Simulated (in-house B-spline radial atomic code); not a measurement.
Successive ionisation energies of francium; each step leads to the configuration of the next row (after the last: bare). Dirac energy differences include first-order Breit, QED and recoil terms. NIST's values go from ground level to ground level; the uncertainty of those that are theory runs from under 0.1 % in few-electron ions to several per cent in heavy many-electron ones. Computed with an all-electron radial atomic-structure program (B-spline basis): Dirac-Hartree-Fock, jj configuration that fills j = l - 1/2 first, finite nuclei.

A number in brackets counts the electrons of a j subshell.

```tsv
ion	configuration	ionisation energy (eV)	tabulated value (eV)	tabulated kind	computed minus tabulated (eV)	highest orbital	largest mean radius (bohr)
Fr79+	[He] 2s2 2p1/2(2) 2p3/2(2)	23156.8	23170	tabulated theory	-13	2p3/2	0.060119
Fr80+	[He] 2s2 2p1/2(2) 2p3/2(1)	?	?	tabulated theory	?	?	?
Fr81+	[He] 2s2 2p1/2(2)	?	?	tabulated theory	?	?	?
Fr82+	[He] 2s2 2p1/2(1)	27589.6	27590	tabulated theory	0	2p1/2	0.059439
Fr83+	[He] 2s2	28258.3	28260	tabulated theory	-2	2s1/2	0.059183
Fr84+	[He] 2s1	28682.3	28683.4	tabulated theory	-1	2s1/2	0.058954
Fr85+	1s2	113814.8	113821.9	tabulated theory	-7	1s1/2	0.014726
Fr86+	1s1	115856.4	115857.5	tabulated theory	-1	1s1/2	0.014646
```

(1) Fill in the row of Fr80+.

(2) Fill in the row of Fr81+.

(3) Where is the largest jump?

Answers

(1) ionisation energy (eV): 23574.7; tabulated value (eV): 23570; computed minus tabulated (eV): 5; highest orbital: 2p3/2; largest mean radius (bohr): 0.059908.

(2) ionisation energy (eV): 27062.7; tabulated value (eV): 27060; computed minus tabulated (eV): 3; highest orbital: 2p1/2; largest mean radius (bohr): 0.059697.

(3) From Fr84+ to Fr85+, by a factor of 3.97 (28682 to 113810 eV); the highest orbital goes from 2s1/2 to 1s1/2.

Cost: 8 timed runs behind this took 0.1 to 0.38 s of wall time each (median 0.16 s), on one thread (processor not recorded).
